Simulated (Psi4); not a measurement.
C$_{4}$H$_{12}$N$_{2}$Sb (SMILES C[N](C)[Sb][N](C)C), doublet, at a GFN2-xTB geometry (the spin is typed, not shown lowest) (all electrons, no relativity); Psi4 with CAM-B3LYP/3-21G.

The Psi4 input:
```
memory 2 GB

molecule mol {
0 2
  Sb    0.237647   -0.092611    0.778438
  N    -0.523056    1.568223   -0.168990
  C    -0.736211    1.603122   -1.586089
  C    -0.186802    2.848291    0.386185
  H    -1.576982    2.265452   -1.814296
  H     0.142482    1.972169   -2.132707
  H    -0.974087    0.597668   -1.922685
  H     0.728349    3.269373   -0.051409
  H    -1.001656    3.555443    0.204572
  H    -0.043667    2.753422    1.461427
  N    -0.200214   -1.327542   -0.848105
  C    -0.783078   -2.599283   -0.497286
  C     0.879816   -1.505179   -1.790273
  H    -1.218644   -3.050642   -1.393124
  H    -0.053393   -3.310422   -0.085569
  H    -1.575292   -2.445406    0.232851
  H     1.658728   -2.188688   -1.423970
  H     0.480883   -1.921134   -2.720271
  H     1.333832   -0.540522   -2.010706
}

set basis 3-21g
set reference uks
set scf_type pk

energy('cam-b3lyp')
print_variables()
```

It wrote (shortened):

```
   => Loading Basis Set <=

    Name: 3-21G
    Role: ORBITAL
    Keyword: BASIS

         ---------------------------------------------------------
                                   SCF
               by Justin Turney, Rob Parrish, Andy Simmonett
                          and Daniel G. A. Smith
                              UKS Reference
         ---------------------------------------------------------

  ==> Geometry <==

    Molecular point group: c1
    Full point group: C1

    Geometry (in Angstrom), charge = 0, multiplicity = 2:

       Center              X                  Y                   Z               Mass
    ------------   -----------------  -----------------  -----------------  -----------------
         SB           0.206196625723    -0.079696703759     0.652712980807   120.903812000000
         N           -0.554506374277     1.581137296241    -0.294715019193    14.003074004430
         C           -0.767661374277     1.616036296241    -1.711814019193    12.000000000000
         C           -0.218252374277     2.861205296241     0.260459980807    12.000000000000
         H           -1.608432374277     2.278366296241    -1.940021019193     1.007825032230
         H            0.111031625723     1.985083296241    -2.258432019193     1.007825032230
         H           -1.005537374277     0.610582296241    -2.048410019193     1.007825032230
         H            0.696898625723     3.282287296241    -0.177134019193     1.007825032230
         H           -1.033106374277     3.568357296241     0.078846980807     1.007825032230
         H           -0.075117374277     2.766336296241     1.335701980807     1.007825032230
         N           -0.231664374277    -1.314627703759    -0.973830019193    14.003074004430
         C           -0.814528374277    -2.586368703759    -0.623011019193    12.000000000000
         C            0.848365625723    -1.492264703759    -1.915998019193    12.000000000000
         H           -1.250094374277    -3.037727703759    -1.518849019193     1.007825032230
         H           -0.084843374277    -3.297507703759    -0.211294019193     1.007825032230
         H           -1.606742374277    -2.432491703759     0.107125980807     1.007825032230
         H            1.627277625723    -2.175773703759    -1.549695019193     1.007825032230
         H            0.449432625723    -1.908219703759    -2.845996019193     1.007825032230
         H            1.302381625723    -0.527607703759    -2.136431019193     1.007825032230

  Running in c1 symmetry.

  Rotational constants: A =      0.07618  B =      0.03973  C =      0.02996 [cm^-1]
  Rotational constants: A =   2283.90022  B =   1191.19928  C =    898.05807 [MHz]
  Nuclear repulsion =  726.122173923508853

  Charge       = 0
  Multiplicity = 2
  Electrons    = 101
  Nalpha       = 51
  Nbeta        = 50

  ==> Algorithm <==

  SCF Algorithm Type is PK.
  DIIS enabled.
  MOM disabled.
  Fractional occupation disabled.
  Guess Type is SAD.
  Energy threshold   = 1.00e-06
  Density threshold  = 1.00e-06
  Integral threshold = 1.00e-12

  ==> Primary Basis <==

  Basis Set: 3-21G
    Blend: 3-21G
    Number of shells: 67
    Number of basis functions: 111
    Number of Cartesian functions: 111
    Spherical Harmonics?: false
    Max angular momentum: 2

  ==> DFT Potential <==

   => LibXC <=

    Version 7.1.2
    S. Lehtola, C. Steigemann, M. J. T. Oliveira, and M. A. L. Marques,  SoftwareX 7, 1–5 (2018) (10.1016/j.softx.2017.11.002)

   => Composite Functional: CAM-B3LYP <=

    CAM-B3LYP Hyb-GGA Exchange-Correlation Functional

    T. Yanai, D. P. Tew, and N. C. Handy,  Chem. Phys. Lett. 393, 51 (2004) (10.1016/j.cplett.2004.06.011)

    Deriv               =              1
    GGA                 =           TRUE
    Meta                =          FALSE

    Exchange Hybrid     =           TRUE
    MP2 Hybrid          =          FALSE

   => Exchange Functionals <=

    0.3500         Becke 88 [omega = 0.3300]
    0.4600   Short-range recipe for B88 functional - erf [omega = 0.3300]

   => Exact (HF) Exchange <=

    0.4600            HF,LR [omega = 0.3300]
    0.1900               HF

   => Correlation Functionals <=

    0.1900   Vosko, Wilk & Nusair (VWN5)
    0.8100   Lee, Yang & Parr

   => LibXC Density Thresholds  <==

    XC_HYB_GGA_XC_CAM_B3LYP:  1.00E-14

   => Molecular Quadrature <=

    Radial Scheme          =       TREUTLER
    Pruning Scheme         =           NONE
    Nuclear Scheme         =       TREUTLER

    Blocking Scheme        =         OCTREE
    BS radius alpha        =              1
    Pruning alpha          =              1
    Radial Points          =             75
    Spherical Points       =            302
    Total Points           =         401069
    Total Blocks           =           2929
    Max Points             =            256
    Max Functions          =            102
    Weights Tolerance      =       1.00E-15

  ==> Integral Setup <==

  Using in-core PK algorithm.
   Calculation information:
      Number of atoms:                  19
      Number of AO shells:              67
      Number of primitives:            123
      Number of atomic orbitals:       111
      Number of basis functions:       111

      Integral cutoff                 1.00e-12
      Number of threads:                 1

  Performing in-core PK
  Using 57967308 doubles for integral storage.
  We computed 1703699 shell quartets total.
  Whereas there are 2595781 unique shell quartets.

  Computing range-separated integrals for PK
  We computed 1703699 wK shell quartets total.
  Whereas there are 2595781 wK unique shell quartets.

  ==> DiskJK: Disk-Based J/K Matrices <==

    J tasked:                  Yes
    K tasked:                  Yes
    wK tasked:                 Yes
    Omega:               3.300E-01
    Schwarz Cutoff:          1E-12

  Minimum eigenvalue in the overlap matrix is 1.2588846860E-03.
  Reciprocal condition number of the overlap matrix is 2.7459119175E-04.
    Using symmetric orthogonalization.

  ==> Pre-Iterations <==

  SCF Guess: Superposition of Atomic Densities via on-the-fly atomic UHF (no occupation information).

   -------------------------
    Irrep   Nso     Nmo
   -------------------------
     A        111     111
   -------------------------
    Total     111     111
   -------------------------

  ==> Iterations <==

                        Total Energy        Delta E     RMS |[F,P]|

   @UKS iter SAD: -6551.96746906129374   -6.55197e+03   0.00000e+00
   @UKS iter   1: -6556.12153716077592   -4.15407e+00   7.37125e-03 DIIS/ADIIS
   @UKS iter   2: -6556.35337860396157   -2.31841e-01   3.99814e-03 DIIS/ADIIS
   @UKS iter   3: -6556.44774903871712   -9.43704e-02   1.16904e-03 DIIS/ADIIS
   @UKS iter   4: -6556.45514337215991   -7.39433e-03   3.99992e-04 DIIS/ADIIS
   @UKS iter   5: -6556.45602449677153   -8.81125e-04   1.00056e-04 DIIS/ADIIS
   @UKS iter   6: -6556.45609533055358   -7.08338e-05   1.90061e-05 DIIS
   @UKS iter   7: -6556.45610570848294   -1.03779e-05   9.74461e-06 DIIS
   @UKS iter   8: -6556.45610872660109   -3.01812e-06   9.94767e-06 DIIS
   @UKS iter   9: -6556.45611057987571   -1.85327e-06   2.21053e-06 DIIS
   @UKS iter  10: -6556.45611084500524   -2.65130e-07   8.16383e-07 DIIS
  Energy and wave function converged.

  ==> Post-Iterations <==

   Electrons on quadrature grid:
      Nalpha   =   51.0000085018 ; deviation = 8.502e-06
      Nbeta    =   49.9999999513 ; deviation = -4.873e-08
      Ntotal   =  101.0000084531 ; deviation = 8.453e-06

   @Spin Contamination Metric:   2.350322670E-03
   @S^2 Expected:                7.500000000E-01
   @S^2 Observed:                7.523503227E-01
   @S   Expected:                5.000000000E-01
   @S   Observed:                5.000000000E-01

    Orbital Energies [Eh]
    ---------------------

    Alpha Occupied:

[...]
    Alpha Virtual:

[...]
    Beta Occupied:

[...]
    Beta Virtual:

[...]
     111A    215.248716

    Final Occupation by Irrep:
              A
    DOCC [    50 ]
    SOCC [     1 ]
    NA   [    51 ]
    NB   [    50 ]

  @UKS Final Energy: -6556.45611084500524

   => Energetics <=

    Nuclear Repulsion Energy =            726.1221739235088535
    One-Electron Energy =              -10473.7373786611278774
    Two-Electron Energy =                3350.8883605450641880
    DFT Exchange-Correlation Energy =    -159.7292666524494109
    Empirical Dispersion Energy =           0.0000000000000000
    VV10 Nonlocal Energy =                  0.0000000000000000
    Total Energy =                      -6556.4561108450043321

  UHF NO Occupations:
  HONO-2 :   49  A 1.9996699
  HONO-1 :   50  A 1.9993895
  HONO-0 :   51  A 1.0000000
  LUNO+0 :   52  A 0.0006105
  LUNO+1 :   53  A 0.0003301
  LUNO+2 :   54  A 0.0001061
  LUNO+3 :   55  A 0.0000454

Computation Completed

Properties will be evaluated at   0.000000,   0.000000,   0.000000 [a0]

Properties computed using the SCF density matrix

 Multipole Moments:

 ------------------------------------------------------------------------------------
     Multipole            Electronic (a.u.)      Nuclear  (a.u.)        Total (a.u.)
 ------------------------------------------------------------------------------------

 L = 1.  Multiply by 2.5417464519 to convert [e a0] to [Debye]
 Dipole X            :          6.2890896           -6.0026731            0.2864165
 Dipole Y            :         -2.4113931            2.4649000            0.0535069
 Dipole Z            :         23.8270260          -23.9961561           -0.1691301
 Magnitude           :                                                    0.3369012

 ------------------------------------------------------------------------------------

  Variable Map:
  ----------------------------------------------------------------------------
[...]
  Array Variable Map:
  ----------------------------------------------------------------------------
[...]
[...]
```
